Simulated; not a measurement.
`[CH3][AlH][O][SiH2]C` + `[SiH3][TeH]` → `[CH3][AlH][Te][SiH3]` + `C[SiH2]O`  (ligand exchange at the Al–O bond)

Program: an electronic-structure code. Geometries: PBE0-D4/def2-TZVP. ΔE: electronic, gas phase. CBS: MP2 limit from def2 TZ/QZ plus the TZ coupled-cluster correction, frozen cores. This one scheme is used for every species. Functionals use def2-TZVPP. B3LYP here is the variant with VWN-RPA as its local correlation; programs differ in this. def2 core potentials past Kr. For Te outer-core shells are correlated without core-valence functions, which leaves a few kJ/mol of doubt a bond. One conformer a species, not always the lowest.

`[CH3][AlH][O][SiH2]C`:

Cartesian coordinates in Å:
```
C 0.609 1.116 2.227
Al -0.690 1.610 0.867
O -0.839 0.669 -0.523
Si -0.678 -0.451 -1.690
C 0.505 -1.802 -1.186
H 0.834 0.046 2.215
H 0.272 1.387 3.231
H 1.554 1.645 2.059
H -1.631 2.878 0.969
H -2.012 -1.045 -1.984
H -0.178 0.207 -2.931
H 1.499 -1.397 -0.978
H 0.153 -2.319 -0.290
H 0.602 -2.542 -1.985
```

`[SiH3][TeH]`:

```xyz
6

Si   -0.139    0.595   -0.219
Te   -0.551   -1.556    0.974
H     0.103    0.375   -1.666
H    -1.383    1.381   -0.029
H     1.013    1.326    0.365
H     0.956   -2.122    0.575
```

`[CH3][AlH][Te][SiH3]`:

Cartesian coordinates in Å:
```
C -0.005 1.658 0.611
Al 0.812 0.153 1.538
Te 0.785 -2.204 0.613
Si -0.470 -1.549 -1.440
H -0.814 2.075 1.221
H 0.731 2.457 0.477
H -0.417 1.411 -0.369
H 1.545 0.309 2.935
H 0.286 -0.548 -2.236
H -0.654 -2.779 -2.250
H -1.800 -0.982 -1.101
```

`C[SiH2]O`:

```xyz
9

C     0.812   -0.305    0.790
Si   -0.690    0.291   -0.137
O    -0.374    0.596   -1.730
H     0.571   -0.450    1.847
H     1.625    0.422    0.724
H     1.173   -1.259    0.397
H    -1.165    1.584    0.413
H    -1.773   -0.728   -0.008
H    -0.179   -0.151   -2.296
```

| level | ΔE (kJ/mol) | difference from CCSD(T)/CBS |
| --- | --- | --- |
| PBE-D4 | 23.8 | -8.6 |
| r2SCAN-D4 | 34.7 | 2.3 |
| PBE0-D4 | 24.3 | -8.1 |
| ωB97X-V | 38.8 | 6.4 |
| ωB97M-V | 37.9 | 5.5 |
| B2PLYP | 42.6 | 10.2 |
| PBE | 26.3 | -6.1 |
| r2SCAN | 35.0 | 2.6 |
| PBE0 | 26.5 | -5.9 |
| B3LYP | 47.1 | 14.7 |
| HF/def2-TZVPP | 51.3 | 18.9 |
| MP2/def2-TZVPP | 29.6 | -2.8 |
| HF/def2-QZVPP | 54.1 | 21.7 |
| MP2/def2-QZVPP | 27.9 | -4.5 |
| SCS-MP2/def2-QZVPP | 36.6 | 4.2 |
| CCSD/CBS(def2) | 36.4 | 4.0 |
| CCSD(T)/CBS | 32.4 | 0 |

Largest T1 diagnostic among the species: 0.011.

In def2-TZVPP, CCSD(T) changes the Hartree–Fock value by −14.1 kJ/mol (the triples alone add −4.0 kJ/mol) and MP2 changes it by −21.6 kJ/mol. The D4 term adds −4.3 kJ/mol with B3LYP and −2.2 kJ/mol with PBE0; it sums over pairs of atoms, weighted by their polarisabilities, and B3LYP, whose exchange is more repulsive, gets the larger term.

CCSD(T)/CBS has its own doubt, a few kJ/mol and more with outer-core shells, so smaller differences from it don't rank the levels.

Wall-clock times of runs on species here (6 to 14 atoms): PBE0-D4/def2-TZVPP single point (4 runs), 1.4 to 5.5 s each on 2 to 4 threads; r2SCAN-D4/def2-TZVPP single point (4 runs), 1.9 to 7.5 s each on 2 to 4 threads; wB97M-V/def2-TZVPP single point (4 runs), 4.9 to 18 s each on 2 to 4 threads; CCSD(T)/def2-QZVPP single point, 12 s on one NVIDIA H100 GPU, with 2 threads; PBE0-D4/def2-TZVP relaxation (4 runs), 8.5 to 31 s each on 2 to 4 threads; CCSD(T)/def2-TZVPP single point (4 runs), 27 s to 4.3 min each on 2 to 4 threads. They ran on AMD EPYC 9R45 or Arm Neoverse V1 (where recorded). Some hosts and some GPUs were shared with other jobs. The program was a development build.
